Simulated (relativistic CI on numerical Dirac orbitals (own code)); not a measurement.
**Md28+: q coefficients and field-shift factors**

Method of calculation: Dirac-Coulomb-Breit CI, orbitals from a KLI potential per configuration, derivatives by finite differences, unscaled Slater integrals, QED left out (own radial code, finite nucleus).

Configuration list (outside the closed core [Kr] 4d10 4f14): 5s²5p⁶5d⁵, 5s²5p⁶5d⁴5f, 5s²5p⁴5d⁷, 5s²5p⁶5d⁴6s, 5s5p⁶5d⁶, 5s²5p⁶5d³6s², 5p⁶5d⁷, 5p⁶5d⁵6s². Levels of other configurations are missing.

With x = (α/α₀)² − 1 an excitation energy changes as ω = ω₀ + qx; K = 2q/ω₀ is the relative enhancement. Terms are leading LS components, so labels can repeat. The field-shift factor is F = δν/δ⟨r²⟩ for the transition from the lowest level.

Lowest level 5s²5p⁶5d⁵ ⁴P5/2.

| Level | ω₀ (cm⁻¹) | q (cm⁻¹) | F (GHz/fm²) |
| --- | --- | --- | --- |
| 5s²5p⁶5d⁵ ⁶S5/2 | 129646 | 159000 | 29.4 |
| 5s²5p⁶5d⁵ ⁴G7/2 | 157827 | 156400 | 29.4 |
| 5s²5p⁶5d⁵ ⁴D3/2 | 159016 | 157700 | 28.1 |
| 5s²5p⁶5d⁵ ²H11/2 | 165617 | 155700 | 31 |
| 5s²5p⁶5d⁵ ²G9/2 | 174831 | 158300 | 30.5 |
| 5s²5p⁶5d⁵ ²D5/2 | 180541 | 160900 | 31.1 |
| 5s²5p⁶5d⁵ ⁴P1/2 | 186408 | 167400 | 30.5 |
| 5s²5p⁶5d⁵ ²F7/2 | 191137 | 158300 | 28.8 |
| 5s²5p⁶5d⁵ ²D3/2 | 225147 | 168700 | 34.4 |
| 5s²5p⁶5d⁵ ⁶S5/2 | 283494 | 313300 | 56.3 |
| 5s²5p⁶5d⁵ ⁴D7/2 | 304734 | 316900 | 57.3 |
| 5s²5p⁶5d⁵ ⁴G11/2 | 310650 | 315200 | 59.5 |
| 5s²5p⁶5d⁵ ⁴G9/2 | 312819 | 315500 | 58 |

At this charge energies of transitions that change n are usually good to better than 1 %, and those within a shell (Δn = 0) to a few per cent. Terms inside the open d or f shell come out 10 to 20 % too wide with unscaled integrals.

Task: Which transition from the lowest level has the largest |K|?

Result: 5s²5p⁶5d⁵ ⁶S5/2 at 129646 cm⁻¹, K = 2.45.
